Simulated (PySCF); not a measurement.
C₅H₅Ga, charge -1, doublet (typed; the unrestricted solution is spin-contaminated), at the geometry of the source list (a state made from the parent by changing its charge; the spin is typed, not shown lowest); PySCF with B3LYP/STO-3G.

PySCF was given this input:
```python
from pyscf import gto, scf, dft

mol = gto.Mole()
mol.atom = '''
    Ga    1.429900    0.145800   -1.473400
    C     0.375200   -1.042300    0.479500
    C    -0.633100   -0.901400   -0.490700
    C    -0.915300    0.470000   -0.629500
    C    -0.078700    1.176800    0.252400
    C     0.720600    0.242300    0.936100
    H     0.737800   -1.974900    0.883000
    H    -1.183100   -1.706400   -0.952300
    H    -1.714800    0.891100   -1.218500
    H    -0.124400    2.234800    0.457800
    H     1.385900    0.464200    1.755600
'''
mol.basis = 'sto-3g'
mol.charge = -1
mol.spin = 1
mol.verbose = 5
mol.build()

mf = dft.UKS(mol)
mf.xc = 'b3lyp'
mf.kernel()
```

Problem. Write the output that PySCF gives for this input, abridged.

Solution. 
```
PySCF version 2.14.0

[INPUT] verbose = 5
[INPUT] max_memory = 4000
[INPUT] num. atoms = 11
[INPUT] num. electrons = 67
[INPUT] charge = -1
[INPUT] spin (= nelec alpha-beta = 2S) = 1
[INPUT] symmetry False subgroup None
[INPUT] Mole.unit = angstrom
[INPUT] Symbol           X                Y                Z      unit          X                Y                Z       unit  Magmom
[...]
[INPUT] ---------------- BASIS SET ----------------
[INPUT] l, kappa, [nprim/nctr], expnt,             c_1 c_2 ...
[INPUT] Ga
[...]
                                375.4910517       0.5353281423
                                101.6225324       0.4446345422
[...]
                                38.98425028       0.3995128261
                                12.67888813       0.7001154689
[...]
                                3.847993927       0.2175436044
                                1.484675684       0.9166769611
[...]
                                0.2947057141      0.0196064117
                                0.1301451506      1.131034442
[...]
                                38.98425028       0.6076837186
                                12.67888813       0.3919573931
[...]
                                3.847993927       0.5777664691
                                1.484675684       0.4846460366
[...]
                                0.2947057141      0.5715227604
                                0.1301451506      0.5498949471
[...]
                                3.847993927       0.6555473627
                                1.484675684       0.286573259
[INPUT] C
[...]
                                13.045096         0.53532814
                                3.5305122         0.44463454
[...]
                                0.6834831         0.39951283
                                0.2222899         0.70011547
[...]
                                0.6834831         0.60768372
                                0.2222899         0.39195739
[INPUT] H
[...]
                                0.62391373        0.53532814
                                0.1688554         0.44463454

nuclear repulsion = 370.809386400772
number of shells = 28
number of NR pGTOs = 144
number of NR cGTOs = 48
basis = sto-3g
ecp = {}

******** <class 'pyscf.dft.uks.UKS'> ********
method = UKS
initial guess = minao
damping factor = 0
level_shift factor = 0
DIIS = <class 'pyscf.scf.diis.CDIIS'>
diis_start_cycle = 1
diis_space = 8
diis_damp = 0
SCF conv_tol = 1e-09
SCF conv_tol_grad = None
SCF max_cycles = 50
direct_scf = True
direct_scf_tol = 1e-13
number electrons alpha = 34  beta = 33
XC library pyscf.dft.libxc version 7.1.2
    S. Lehtola, C. Steigemann, M. J. T. Oliveira, and M. A. L. Marques,  SoftwareX 7, 1–5 (2018)
XC functionals = b3lyp
    P. J. Stephens, F. J. Devlin, C. F. Chabalowski, and M. J. Frisch,  J. Phys. Chem. 98, 11623 (1994)
radial grids:
    Treutler-Ahlrichs [JCP 102, 346 (1995); DOI:10.1063/1.469408] (M4) radial grids

becke partition: Becke, JCP 88, 2547 (1988); DOI:10.1063/1.454033
pruning grids: <function nwchem_prune>
grids dens level: 3
symmetrized grids: False
atomic radii adjust function: <function treutler_atomic_radii_adjust>
small_rho_cutoff = 0
Set gradient conv threshold to 3.16228e-05
atom Ga rad-grids = 90, ang-grids = [ 50  50  50  50  50  50  50  50  50  50  50  50  50  50  50  50  50  50
  50  50  50  50  50  50  50  50  50  50  86  86  86  86  86  86  86  86
  86  86  86  86  86  86  86 350 350 350 350 350 350 350 350 350 350 350
 434 434 434 434 434 434 434 434 434 434 434 434 434 434 434 434 434 434
 434 434 434 350 350 350 350 350 350 350 350 350 350 350 350 350 350 350]
atom C rad-grids = 75, ang-grids = [ 50  50  50  50  50  50  50  50  50  50  50  50  50  50  50  50  50  50
  50  50  50  50  86  86  86  86  86  86  86  86  86  86 266 266 266 266
 266 266 302 302 302 302 302 302 302 302 302 302 302 302 302 302 302 302
 302 302 302 302 266 266 266 266 266 266 266 266 266 266 266 266 266 266
 266 266 266]
atom H rad-grids = 50, ang-grids = [ 50  50  50  50  50  50  50  50  50  50  50  50  50  50  50  86  86  86
  86 266 266 266 266 266 302 302 302 302 302 302 302 302 302 302 302 302
 302 266 266 266 266 266 266 266 266 266 266 266 266 266]
tot_boxes 3136, boxes in each direction [12 14 12]
Padding 2 grids
tot grids = 140536
nelec by numeric integration = [32.4785992 32.4785992]
E1 = -3631.313761864856  E2 = 1168.2732047767197  Ecoul = 1272.1935800167382  Exc = -103.92037524001846
init E= -2092.23117068736
cond(S) = 15.415533456481182

  alpha mo_energy =
[-3.69341155e+02 -4.52264237e+01 -4.10223574e+01 -4.10223573e+01
 -4.10223067e+01 -1.02333895e+01 -1.02329907e+01 -1.02329071e+01
 -1.02327678e+01 -1.02325148e+01 -5.55304845e+00 -3.86862606e+00
 -3.86781166e+00 -3.86781029e+00 -1.21534572e+00 -9.58567564e-01
 -9.58462006e-01 -7.32860047e-01 -7.32847048e-01 -7.08125645e-01
 -6.77718796e-01 -5.76439836e-01 -5.76429816e-01 -5.73794918e-01
 -5.72577972e-01 -5.72575766e-01 -5.52565857e-01 -5.52211363e-01
 -5.39330187e-01 -5.39298002e-01 -5.08535137e-01 -4.29297519e-01
 -4.29155859e-01 -2.63847731e-01 -2.63555236e-01 -2.02771857e-01
 -1.07553614e-01 -1.07260675e-01  1.45104870e-01  1.82352370e-01
  1.83552235e-01  2.03882316e-01  2.03905818e-01  2.73534731e-01
  2.74081237e-01  3.84496103e-01  5.00097861e-01  5.00309535e-01]
  beta  mo_energy =
[-3.69341155e+02 -4.52264237e+01 -4.10223574e+01 -4.10223573e+01
 -4.10223067e+01 -1.02333895e+01 -1.02329907e+01 -1.02329071e+01
 -1.02327678e+01 -1.02325148e+01 -5.55304845e+00 -3.86862606e+00
 -3.86781166e+00 -3.86781029e+00 -1.21534572e+00 -9.58567564e-01
 -9.58462006e-01 -7.32860047e-01 -7.32847048e-01 -7.08125645e-01
 -6.77718796e-01 -5.76439836e-01 -5.76429816e-01 -5.73794918e-01
 -5.72577972e-01 -5.72575766e-01 -5.52565857e-01 -5.52211363e-01
 -5.39330187e-01 -5.39298002e-01 -5.08535137e-01 -4.29297519e-01
 -4.29155859e-01 -2.63847731e-01 -2.63555236e-01 -2.02771857e-01
 -1.07553614e-01 -1.07260675e-01  1.45104870e-01  1.82352370e-01
[...]
E1 = -3667.982714527865  E2 = 1203.9872197430434  Ecoul = 1308.4403110982892  Exc = -104.4530913552457
cycle= 47 E= -2093.18610838405  delta_E= -3.2e-08  |g|= 2.66e-05  |ddm|= 0.000933
  alpha mo_energy =
[-3.68610456e+02 -4.45494951e+01 -4.03536773e+01 -4.03521048e+01
 -4.03222950e+01 -9.78001086e+00 -9.77998908e+00 -9.77890263e+00
 -9.77837408e+00 -9.77740754e+00 -4.87093754e+00 -3.19928534e+00
 -3.18992948e+00 -3.15924044e+00 -6.29391194e-01 -4.63218530e-01
 -4.62307693e-01 -3.07328571e-01 -3.07322223e-01 -2.97285034e-01
 -1.82312384e-01 -1.56143173e-01 -1.55891690e-01 -1.30631930e-01
 -1.30612119e-01 -4.09336343e-03  1.81646242e-02  1.93923949e-02
  3.71405292e-02  9.78317277e-02  1.02710199e-01  1.22877544e-01
  2.09803680e-01  2.24970200e-01  3.16051798e-01  3.53607090e-01
  3.68769540e-01  3.69024158e-01  5.52636480e-01  6.40490032e-01
  6.41121422e-01  6.45455335e-01  6.45491990e-01  7.17720319e-01
  7.17796814e-01  8.65160476e-01  9.78640549e-01  9.78877998e-01]
  beta  mo_energy =
[-3.68609044e+02 -4.45670330e+01 -4.03751819e+01 -4.03720067e+01
 -4.03238899e+01 -9.77920399e+00 -9.77918305e+00 -9.77792516e+00
 -9.77739183e+00 -9.77626336e+00 -4.92562696e+00 -3.28349079e+00
 -3.26997687e+00 -3.17055622e+00 -6.26546996e-01 -4.60854559e-01
 -4.59236241e-01 -3.05666308e-01 -3.05660650e-01 -2.96322072e-01
 -1.65602885e-01 -1.55447553e-01 -1.54563872e-01 -1.29223127e-01
 -1.29186887e-01 -4.70189696e-02  1.36095050e-02  3.13484196e-02
  3.69900108e-02  4.62641821e-02  6.99039494e-02  7.18446311e-02
  8.85037816e-02  3.22662176e-01  3.36075717e-01  3.75561854e-01
  3.77219218e-01  3.77705282e-01  5.53632485e-01  6.41738951e-01
  6.42199931e-01  6.48213144e-01  6.48234899e-01  7.20486763e-01
  7.20691321e-01  8.67328860e-01  9.80842917e-01  9.81125493e-01]
multiplicity <S^2> = 1.5900415  2S+1 = 2.7129626
nelec by numeric integration = [33.99999418 32.99999473]
E1 = -3667.9828085552335  E2 = 1203.9873137555996  Ecoul = 1308.440409238207  Exc = -104.45309548260725
cycle= 48 E= -2093.18610839886  delta_E= -1.48e-08  |g|= 2.66e-05  |ddm|= 0.000513
  alpha mo_energy =
[-3.68610450e+02 -4.45494894e+01 -4.03536715e+01 -4.03520989e+01
 -4.03222895e+01 -9.78001109e+00 -9.77998949e+00 -9.77890183e+00
 -9.77837344e+00 -9.77740840e+00 -4.87093378e+00 -3.19928157e+00
 -3.18992572e+00 -3.15923692e+00 -6.29391146e-01 -4.63218514e-01
 -4.62307680e-01 -3.07328611e-01 -3.07322197e-01 -2.97285029e-01
 -1.82312143e-01 -1.56143068e-01 -1.55891775e-01 -1.30631795e-01
 -1.30612257e-01 -4.09270662e-03  1.81648555e-02  1.93925982e-02
  3.71446143e-02  9.78356342e-02  1.02714176e-01  1.22881190e-01
  2.09804464e-01  2.24970733e-01  3.16054164e-01  3.53607744e-01
  3.68769778e-01  3.69024023e-01  5.52636464e-01  6.40489994e-01
  6.41121452e-01  6.45455108e-01  6.45492205e-01  7.17720899e-01
  7.17796235e-01  8.65160476e-01  9.78640830e-01  9.78877751e-01]
  beta  mo_energy =
[-3.68609039e+02 -4.45670272e+01 -4.03751761e+01 -4.03720006e+01
 -4.03238843e+01 -9.77920412e+00 -9.77918365e+00 -9.77792427e+00
 -9.77739117e+00 -9.77626427e+00 -4.92562285e+00 -3.28348658e+00
 -3.26997239e+00 -3.17055274e+00 -6.26546971e-01 -4.60854586e-01
 -4.59236226e-01 -3.05666188e-01 -3.05660806e-01 -2.96322073e-01
 -1.65602751e-01 -1.55447498e-01 -1.54563896e-01 -1.29222960e-01
 -1.29187075e-01 -4.70142619e-02  1.36137367e-02  3.13491279e-02
  3.69901410e-02  4.62650357e-02  6.99071356e-02  7.18487628e-02
  8.85074600e-02  3.22662573e-01  3.36076204e-01  3.75562436e-01
  3.77219628e-01  3.77704888e-01  5.53632473e-01  6.41738878e-01
  6.42199983e-01  6.48213408e-01  6.48234599e-01  7.20486919e-01
  7.20691131e-01  8.67328841e-01  9.80843235e-01  9.81125172e-01]
multiplicity <S^2> = 1.5900433  2S+1 = 2.7129639
nelec by numeric integration = [33.99999418 32.99999473]
E1 = -3667.982735794175  E2 = 1203.987240948123  Ecoul = 1308.4403336855507  Exc = -104.45309273742784
cycle= 49 E= -2093.18610844528  delta_E= -4.64e-08  |g|= 2.62e-05  |ddm|= 0.00141
  alpha mo_energy =
[-3.68610450e+02 -4.45494899e+01 -4.03536722e+01 -4.03520994e+01
 -4.03222897e+01 -9.78001093e+00 -9.77998904e+00 -9.77890102e+00
 -9.77837263e+00 -9.77740861e+00 -4.87093421e+00 -3.19928203e+00
 -3.18992634e+00 -3.15923709e+00 -6.29390849e-01 -4.63218239e-01
 -4.62307432e-01 -3.07328356e-01 -3.07322002e-01 -2.97284812e-01
 -1.82312021e-01 -1.56142771e-01 -1.55891590e-01 -1.30631517e-01
 -1.30612002e-01 -4.09291679e-03  1.81649474e-02  1.93928188e-02
  3.71434049e-02  9.78337354e-02  1.02713575e-01  1.22881286e-01
  2.09804408e-01  2.24970524e-01  3.16055766e-01  3.53607585e-01
  3.68770121e-01  3.69024228e-01  5.52636658e-01  6.40490220e-01
  6.41121729e-01  6.45455216e-01  6.45492597e-01  7.17721534e-01
  7.17796143e-01  8.65160789e-01  9.78641311e-01  9.78877908e-01]
  beta  mo_energy =
[-3.68609039e+02 -4.45670277e+01 -4.03751769e+01 -4.03720011e+01
 -4.03238844e+01 -9.77920395e+00 -9.77918325e+00 -9.77792340e+00
 -9.77739033e+00 -9.77626451e+00 -4.92562335e+00 -3.28348747e+00
 -3.26997327e+00 -3.17055239e+00 -6.26546675e-01 -4.60854325e-01
 -4.59235970e-01 -3.05665785e-01 -3.05660768e-01 -2.96321857e-01
 -1.65602579e-01 -1.55447238e-01 -1.54563689e-01 -1.29222634e-01
 -1.29186873e-01 -4.70156824e-02  1.36130000e-02  3.13493834e-02
  3.69902531e-02  4.62647368e-02  6.99070096e-02  7.18488158e-02
  8.85074414e-02  3.22662345e-01  3.36076124e-01  3.75562302e-01
  3.77220166e-01  3.77704843e-01  5.53632657e-01  6.41739081e-01
  6.42200277e-01  6.48213784e-01  6.48234704e-01  7.20487278e-01
  7.20691309e-01  8.67329156e-01  9.80843767e-01  9.81125276e-01]
multiplicity <S^2> = 1.5900474  2S+1 = 2.7129669
nelec by numeric integration = [33.99999418 32.99999473]
E1 = -3667.9826309705336  E2 = 1203.987136087367  Ecoul = 1308.440224227336  Exc = -104.45308813996924
cycle= 50 E= -2093.18610848239  delta_E= -3.71e-08  |g|= 2.62e-05  |ddm|= 0.00119
SCF not converged.
SCF energy = -2093.18610848239 after 50 cycles  <S^2> = 1.5900474  2S+1 = 2.7129669
```

The run did not converge; its last values are not results.
